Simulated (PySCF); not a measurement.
NICS in rings of unrelated molecules.

Probes without a nucleus sit at each ring's centroid and 1 Å off its mean plane on both sides; NICS is minus the shielding there, NICSzz its component along the normal. Level: GIAO PBE0/pcSseg-1 (PySCF, non-relativistic, gas phase) on the GFN2-xTB geometries, one conformer each. Atom numbers follow the mapped SMILES.

Task: Order these rings by mean NICS(1)zz, lowest (most negative) first (ppm).
A. ring C3–S4–C5–S7–C8 in `[N:1]#[C:2][c:3]1[s:4][c:5](=[S:6])[s:7][c:8]1[Cl:9]`
B. ring C3–C4–C5–C6–N7–N9 in `[CH3:1][O:2][c:3]1[cH:4][cH:5][cH:6][n+:7]([S-:8])[n:9]1`
C. ring C2–C3–C4–C5 in `[CH2:1]=[C:2]1[CH:3]=[CH:4]/[C:5]1=[CH:6]/[CH:7]=[CH:8]/[F:9]`
D. ring C4–C5–C6–O7–C8 in `[CH3:1][CH2:2][O:3][c:4]1[cH:5][cH:6][o:7][c:8]1[O-:9]` (charge -1)
E. ring C3–C4–C5–C6–C7–C9 in `[NH2:1][PH2+:2][c:3]1[cH:4][cH:5][cH:6][c:7]([F:8])[cH:9]1` (charge +1)
F. ring C2–C3–P5 in `[CH3:1][C:2]1=[C:3]([F:4])[P@@H+:5]1[CH2:6][CH2:7][C:8]#[N:9]` (charge +1)
G. ring C3–C4–C5–C6–C7–C9 in `[CH2:1]=[CH:2][c:3]1[cH:4][cH:5][cH:6][c:7]([F:8])[cH:9]1`

Result: E (-27.2), G (-25.9), D (-16.5), B (-14.3), F (-11.9), A (-4.7), C (5.0).

```tsv
SMILES	ring	NICS(0)	NICS(1)	NICS(1)zz	HOMA	rms pucker (Å)	ring atoms with four or more neighbours
N[PH2+]c1cccc(F)c1	6-membered carbocycle; formal bonds all aromatic	-9.4	-11.1	-27.2	0.99	0.00	0
C=Cc1cccc(F)c1	6-membered carbocycle; formal bonds all aromatic	-9.4	-10.8	-25.9	0.99	0.00	0
CCOc1ccoc1[O-]	5-membered ring with O; formal bonds all aromatic	-11.8	-7.2	-16.5	0.03	0.00	0
COc1ccc[n+]([S-])n1	6-membered ring with 2 N; formal bonds all aromatic	-3.2	-6.6	-14.3	0.96	0.00	0
CC1=C(F)[P@@H+]1CCC#N	3-membered ring with P; formal bonds 1 double, 2 single	-26.3	-8.8	-11.9	–	0.00	1
N#Cc1sc(=S)sc1Cl	5-membered ring with 2 S; bonds drawn aromatic by RDKit's count	-6.9	-5.1	-4.7	0.50	0.00	0
C=C1C=C/C1=C/C=C/F	4-membered carbocycle; formal bonds 1 double, 3 single	5.8	-1.7	5.0	-0.74	0.00	0
```

NICS(0) gives another order. The isotropic NICS(1) gives another order. Over the 6 rings with a HOMA value its correlation coefficient with NICS(1)zz is -0.80. HOMA uses Krygowski's 1993 parameters; it is left out where a ring has a four-coordinate atom, a triple bond, no multiple bond or a kind of bond without parameters. NICS(1) and NICS(1)zz are means over the two faces.

Cost: 7 timed runs behind this (PBE0/pcSseg-1 NMR shielding; inputs of 9 to 17 atoms) needed 26 to 45 s of wall time each (median 36 s), on one thread of various Arm Neoverse processors (where recorded). Some hosts were shared with other jobs.
